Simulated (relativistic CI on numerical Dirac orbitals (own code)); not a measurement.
**Sensitivity of the levels of Rn⁴²⁺ to α and to the nuclear radius**

Method of calculation: Dirac-Coulomb-Breit CI, KLI orbitals optimised for each configuration, derivatives by finite differences, unscaled Slater integrals, QED left out (own radial code, finite nucleus).

CI space (outside the closed core [Ar] 3d10): 4s2 4p6 4d8, 4s2 4p6 4d7 4f, 4s2 4p5 4d9, 4s2 4p4 4d10, 4s 4p6 4d9, 4s2 4p5 4d8 4f, 4s 4p6 4d8 4f, 4p6 4d10. Levels of other configurations are missing.

With x = (α/α₀)² − 1 an excitation energy changes as ω = ω₀ + qx; K = 2q/ω₀ is the relative enhancement. Terms are leading LS components, so labels can repeat. The field-shift factor is F = δν/δ⟨r²⟩ for the transition from the lowest level.

Lowest level 4s2 4p6 4d8 3F_4.

```csv
Level,ω₀ (cm⁻¹),q (cm⁻¹),K,F (GHz/fm²)
4s2 4p6 4d8 1D_2,35109,-242.1,-0.0138,-0.671
4s2 4p6 4d8 3P_0,116754,7520,0.129,0.918
4s2 4p6 4d8 3F_3,299882,317600,2.12,15.8
4s2 4p6 4d8 3P_2,337684,319300,1.89,15.9
4s2 4p6 4d8 3P_1,355596,319100,1.79,16.6
4s2 4p6 4d8 1G_4,360325,314600,1.75,16.5
4s2 4p6 4d8 3F_2,629391,636200,2.02,31.1
4s2 4p6 4d8 1S_0,728802,632500,1.74,32.4
4s2 4p6 4d7 4f 3G°_4,2014938,29920,0.0297,50.6
4s2 4p6 4d7 4f 3D°_3,2019074,114200,0.113,47.7
4s2 4p6 4d7 4f 5G°_5,2025947,20920,0.0207,52
4s2 4p5 4d9 1D°_2,2029536,172700,0.17,45.4
4s2 4p6 4d7 4f 3P°_2,2045730,31190,0.0305,50.3
4s2 4p6 4d7 4f 5H°_6,2051254,20900,0.0204,52.2
4s2 4p5 4d9 3F°_4,2054242,350100,0.341,39.6
4s2 4p6 4d7 4f 3I°_7,2061441,6808,0.00661,52.1
4s2 4p6 4d7 4f 3D°_1,2062476,39110,0.0379,48.7
4s2 4p6 4d7 4f 3F°_2,2070267,162700,0.157,47.2
4s2 4p6 4d7 4f 3G°_4,2077435,17310,0.0167,50.9
4s2 4p6 4d7 4f 3F°_3,2087496,91620,0.0878,50.5
4s2 4p6 4d7 4f 3F°_3,2091514,115500,0.11,50.5
4s2 4p6 4d7 4f 3P°_0,2112275,18430,0.0175,52
4s2 4p6 4d7 4f 3H°_6,2115458,83000,0.0785,56.7
```

At this charge energies of transitions that change n are usually good to better than 1 %, and those within a shell (Δn = 0) to a few per cent.
